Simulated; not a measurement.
Isoelectronic series with 92 electrons, all held in the configuration [Rn] 5f3 6d1 7s2, which need not be the ground one along the series. Calculated with a radial shooting solver on a logarithmic mesh with Libxc functionals: scalar-relativistic Kohn-Sham, r2SCAN, spin-polarised, spherical densities, finite nucleus; open shells are filled with parallel spins first (spin-orbit coupling, left out, can overturn this in heavy ions); meta-GGA in the generalised Kohn-Sham scheme; Fermi nuclear charge, rms radius of each element as measured or else 0.836 A^(1/3) + 0.57 fm. Total energies (hartree) and orbital eigenvalues (eV):

| ion | E (hartree) | 6d up | 7s down |
|---|---|---|---|
| U | -27964.7549 | -2.7440 | -3.8703 |
| Pu2+ | -29551.4095 | -19.9062 | -18.0083 |
| Cm4+ | -31198.0403 | -43.0556 | -36.8419 |
| Cf6+ | -32904.9866 | -70.8963 | -59.5378 |
| Fm8+ | -34674.5525 | -102.9273 | -85.7812 |
| No10+ | -36509.2041 | -138.8741 | -115.4162 |
| Rf12+ | -38410.4917 | -178.5636 | -148.3596 |
| Sg14+ | -40381.9831 | -221.8757 | -184.5788 |
| Hs16+ | -42426.3310 | -268.7244 | -224.0685 |
| Ds18+ | -44544.4525 | -319.0475 | -266.8349 |
| Cn20+ | -46743.0353 | -372.7927 | -312.9308 |
| Fl22+ | -49024.1598 | -429.9239 | -362.4000 |
| Lv24+ | -51392.9469 | -490.4102 | -415.3162 |
| Og26+ | -53854.1323 | -554.2281 | -471.7632 |

Time and hardware: 14 timed runs behind this needed 0.17 to 0.19 s of wall time each (median 0.18 s), on one thread (processor not recorded).
